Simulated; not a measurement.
Total energies of `C[S][Zn][NH2]`.

```xyz
9

C    -0.774   -0.684   -1.786
S     0.898   -0.936   -1.101
Zn    0.801    0.121    0.772
N     0.612    1.039    2.327
H    -0.794   -1.199   -2.747
H    -0.986    0.371   -1.956
H    -1.542   -1.117   -1.147
H     1.147    1.886    2.447
H     0.636    0.519    3.192
```

Total charge 0; spin multiplicity 1. For Zn the d shell is correlated and the shells below it are frozen. Scalar relativity is left out up to krypton. The structure was optimised at the PBE0-D4/def2-TZVP level. It is one conformer, not always the lowest. Basis def2-TZVPP.

RPA on PBE orbitals: Hartree–Fock energy of these orbitals -2270.57342 Eh, correlation -1.58189 Eh (frozen core).

| functional | energy without D4 (Eh) | D4 term (kJ/mol) |
| --- | --- | --- |
| LDA (SPW92) | -2268.44611 | – |
| BLYP | -2273.58701 | -34.3 |
| B97M-V | -2273.07731 | – |
| PBE0 | -2273.04411 | -13.3 |
| B3LYP | -2273.61930 | -25.4 |
| LC-ωPBE | -2273.14661 | – |
| ωB97X-V | -2273.28651 | – |
| ωB97M-V | -2273.37822 | – |
| B2PLYP | -2273.05682 | – |
| PBE-QIDH | -2272.69957 | – |

Problem. Give the same for PBE, revPBE, r2SCAN, r2SCANh, r2SCAN0, HSE06 (plane-wave form), BHLYP, CAM-B3LYP. (Best estimate.)

Solution. The program gave:
```json
{"functional": "PBE", "energy without D4 (Eh)": "-2272.98470", "D4 term (kJ/mol)": "-15.6"}
{"functional": "revPBE", "energy without D4 (Eh)": "-2273.32547", "D4 term (kJ/mol)": "-46.5"}
{"functional": "r2SCAN", "energy without D4 (Eh)": "-2273.44948", "D4 term (kJ/mol)": "-3.8"}
{"functional": "r2SCANh", "energy without D4 (Eh)": "-2273.42670", "D4 term (kJ/mol)": "-4.1"}
{"functional": "r2SCAN0", "energy without D4 (Eh)": "-2273.39448", "D4 term (kJ/mol)": "-4.6"}
{"functional": "HSE06 (plane-wave form)", "energy without D4 (Eh)": "-2273.02974", "D4 term (kJ/mol)": "-12.4"}
{"functional": "BHLYP", "energy without D4 (Eh)": "-2273.43933", "D4 term (kJ/mol)": "-20.4"}
{"functional": "CAM-B3LYP", "energy without D4 (Eh)": "-2273.62016", "D4 term (kJ/mol)": "-13.6"}
```

B3LYP takes the VWN-RPA correlation (the form of Gaussian; ORCA's B3LYP/G). HSE06 is the plane-wave form, built on full-range PBE exchange. The double hybrids freeze the cores in their second-order part.

LC-ωPBE has ω = 0.4 bohr⁻¹.

Wall-clock times of runs on this molecule (9 atoms): LC-wPBE/def2-TZVPP single point, 2.5 s; PBE0-D4/def2-TZVPP single point, 3.1 s; wB97X-V/def2-TZVPP single point, 8 s; wB97M-V/def2-TZVPP single point, 11 s; PBE0-D4/def2-TZVP relaxation, 47 s; PBE0-D4/def2-TZVP vibrational analysis, 2 min. They ran on 4 threads of Arm Neoverse V1. The hosts were shared with other jobs. The program was a development build.
